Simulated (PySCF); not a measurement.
Match the calculated data to a structure.

All candidates are C3H16Si4.

- Dipole: 0.96 D [wB97X-D/def2-SVPD]
- Rotational structure: rotational constants A, B, C: 1.469, 0.684, 0.583 GHz [PBE0-D3(BJ)/def2-SVP]
- UV, first state: lowest singlet excitation: 7.79 eV (159 nm, f = 0.025) [TDDFT wB97X-D/def2-SVPD]
- UV, strongest line: among the 10 lowest singlet transitions: S6 at 8.36 eV (148 nm, f = 0.057) [TDDFT wB97X-D/def2-SVPD]
- 13C NMR: chemical shifts (computed TMS as zero) by class: -7.9 (1 C), -11.6 (1 C), -15.5 (1 C) ppm [GIAO KT3/pcSseg-1]
- Valence photoelectron: vertical ionisation energy: 10.21 eV [ΔSCF wB97X-D/def2-SVPD]
- NMR, other nuclei: isotropic shieldings of nuclei other than C and H, by class: 401 (1 Si), 404 (1 Si), 431 (1 Si), 435 (1 Si) ppm [GIAO KT3/pcSseg-1]
- 1H NMR: chemical shifts (computed TMS as zero) by class: 4.30 (1 H), 4.30 (1 H), 4.19 (1 H), 4.16 (1 H), 3.92 (3 H), 3.85 (3 H), 0.23 (3 H), 0.19 (1 H), -0.17 (1 H), -0.56 (1 H) ppm [GIAO KT3/pcSseg-1]

Electronic properties: PySCF, gas phase, density fitting. Levels stand in brackets. One conformer (not necessarily the lowest) at the PBE0-D3(BJ)/def2-SVP geometry, without solvent, vibrations or thermal averaging. Each NMR value is the plain mean over a class of atoms that symmetry, rotation or inversion makes alike.

Question: Which candidate is it?
A. `C[Si@@H](C[SiH3])C([SiH3])[SiH3]`
B. `C[SiH2][C@H]([SiH3])[SiH2]C[SiH3]`
C. `CCC[SiH2][SiH]([SiH3])[SiH3]`

Answer: B. It is `C[SiH2][C@H]([SiH3])[SiH2]C[SiH3]`. Numbering: `[CH3:1][SiH2:2][C@H:3]([SiH3:4])[SiH2:5][CH2:6][SiH3:7]`. Its formula, C3H16Si4, gives 0 degrees of unsaturation, so no ring and no π bond. 3 carbons fall into 3 classes; from least to most shielded: Si-methyl carbon [C1] (-7.9 ppm), sp3 carbon bound to silicon [C6] (-11.6 ppm), sp3 carbon bound to silicon [C3] (-15.5 ppm). Hydrogen classes from least to most shielded: 1 H on an SiH2 silicon, Si5 (4.30 ppm), 1 H on an SiH2 silicon, Si2 (4.30 ppm), 1 H on an SiH2 silicon, Si2 (4.19 ppm), 1 H on an SiH2 silicon, Si5 (4.16 ppm), 3 H on an SiH3 silicon, Si4 (3.92 ppm), 3 H on an SiH3 silicon, Si7 (3.85 ppm), 3 H on an Si-methyl carbon, C1 (0.23 ppm), 1 H on an sp3 carbon bound to silicon, C6 (0.19 ppm), 1 H on an sp3 carbon bound to silicon, C6 (-0.17 ppm), 1 H on an sp3 carbon bound to silicon, C3 (-0.56 ppm). The other shieldings belong to: 401 ppm, SiH2 silicon [Si5]; 404 ppm, SiH2 silicon [Si2]; 431 ppm, SiH3 silicon [Si4]; 435 ppm, SiH3 silicon [Si7]. The first electron is taken from the HOMO, whose largest Löwdin shares are 0.23 on an sp3 carbon bound to silicon, 0.17 on an sp3 carbon bound to silicon, 0.12 on an SiH3 silicon and 0.10 on an SiH2 silicon. The optimised geometry has point group C1 and is an asymmetric top.

The others, at the same levels:
- `C[Si@@H](C[SiH3])C([SiH3])[SiH3]` fails: its computed 13C shifts are -1.6 (1 C), -11.7 (1 C), -16.8 (1 C) ppm, 1H shifts are 4.34 (1 H), 3.85 (3 H), 3.85 (3 H), 3.83 (3 H), 0.27 (3 H), -0.02 (1 H), -0.10 (1 H), -0.59 (1 H) ppm and rotational constant A is 1.558 GHz (against 1.469 GHz).
- `CCC[SiH2][SiH]([SiH3])[SiH3]` fails: its computed 13C shifts are 27.7 (1 C), 21.4 (1 C), 16.9 (1 C) ppm, 1H shifts are 3.81 (2 H), 3.55 (6 H), 3.02 (1 H), 1.42 (2 H), 1.10 (3 H), 0.70 (2 H) ppm and lowest singlet excitation is 6.64 eV (187 nm, f = 0.010) (against 7.79 eV).

Each candidate is one conformer, not necessarily the lowest. Dipoles, sizes and rotational constants follow the conformer. The torsions of the flexible species, by atom-mapped SMILES:
- `[CH3:1][SiH2:2][C@H:3]([SiH3:4])[SiH2:5][CH2:6][SiH3:7]`: C1–Si2–C3–Si4 65°, Si2–C3–Si5–C6 -56°, C3–Si5–C6–Si7 -56°
- `[CH3:1][Si@@H:2]([CH2:3][SiH3:4])[CH:5]([SiH3:6])[SiH3:7]`: C1–Si2–C3–Si4 -55°, C1–Si2–C5–Si6 -47°
- `[CH3:1][CH2:2][CH2:3][SiH2:4][SiH:5]([SiH3:6])[SiH3:7]`: C1–C2–C3–Si4 179°, C2–C3–Si4–Si5 -179°, C3–Si4–Si5–Si6 61°

Wall times with 23 atoms in the input: KT3/pcSseg-1 NMR shielding (3 runs), 49 s to 1.7 min each; PBE0-D3(BJ)/def2-SVP geometry optimisation (2 runs), 3.9 to 5.1 min each; TDDFT wB97X-D/def2-SVPD (2 runs), 9.5 to 21 min each. They ran on one thread of Arm Neoverse N1 or Intel Xeon 6975P-C. This isn't a like-for-like benchmark. The hosts were shared, so the times are rough.
